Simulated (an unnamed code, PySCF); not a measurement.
Here is a job for the unnamed code.
Unnamed-code input:
```yaml
crystal:
  periodic: [false, false, false]
  atoms:
    - {symbol: C, position_ang: [-0.00000000, -0.00000000, -0.64624071]}
    - {symbol: N, position_ang: [0.00000000, 0.00000000, 0.55392061]}
basis:
  gaussian:
    orbitals: cc-pVDZ
hamiltonian:
  xc: {name: wB97X-V}
total_charge: -1
accuracy: high
```

### Question
Write the same job for PySCF.

### Answer
One answer among several that fit: 
```python
from pyscf import gto, scf, dft

mol = gto.M(
    atom='''
C    -0.000000   -0.000000   -0.646241
N     0.000000    0.000000    0.553921
''',
    basis='cc-pvdz',
    charge=-1,
    spin=0,
    verbose=4,
)

mf = dft.RKS(mol)
mf.xc = 'wb97x_v'
mf.grids.atom_grid = (99, 590)
mf.grids.prune = None
mf.kernel()
```

Both were run: the unnamed code gave -92.807878 Eh and PySCF -92.807878 Eh, 0.000 mEh apart.
